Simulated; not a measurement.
`C#C[SiH](F)OC` + `CF` → `C#C[SiH](F)CF` + CH₃OH  (formal exchange of groups at the Si–O bond)

Calculated with an electronic-structure code (gas phase, PBE0-D4/def2-TZVP geometries, no zero-point term in ΔE). CCSD(T)/CBS is the MP2 limit (def2-TZVPP, def2-QZVPP) plus CCSD(T) − MP2 in def2-TZVPP, frozen cores. This one scheme is used for every species. Functionals use def2-TZVPP. HSE06 is defined as in plane-wave codes. One conformer a species, not always the lowest.

Task: Is it downhill or uphill in electronic energy at CCSD(T)/CBS, and by how much? (An estimate is asked.)

Result: The calculation gave: Uphill: ΔE = +1.43 eV.

Task: What do these levels give: LDA (SPW92), CAM-B3LYP-D4, revPBE, HSE06, CCSD/def2-SVP, CCSD(T)/def2-SVP? (An estimate is asked.)

Result: Computed: LDA (SPW92) 1.32, CAM-B3LYP-D4 1.45, revPBE 1.23, HSE06 1.32, CCSD/def2-SVP 1.39, CCSD(T)/def2-SVP 1.39 eV.

Largest T1 diagnostic among the species: 0.012.

At CCSD(T), def2-SVP lies −0.04 eV from the extrapolated value and def2-TZVPP +0.01 eV. Leaving LDA and LC-ωPBE aside and taking each functional with its dispersion term where it has one, the values, not all of them listed here, spread over 0.23 eV, from revPBE-D4 to BHLYP-D4. LDA lies +0.06 eV from PBE without D4. From BLYP to BHLYP (50 % exact exchange), in def2-TZVPP and without D4, ΔE moves by +0.14 eV.

Wall times of runs on species here (5 to 11 atoms): revPBE-D4/def2-TZVPP single point (4 runs), 0.55 to 2.7 s each; PBE0-D4/def2-TZVP vibrational analysis (4 runs), 7.5 s to 3.2 min each. They ran on 2 to 4 threads of Arm Neoverse V1 (where recorded). Some hosts were shared, so the times are rough. The program was a development build.
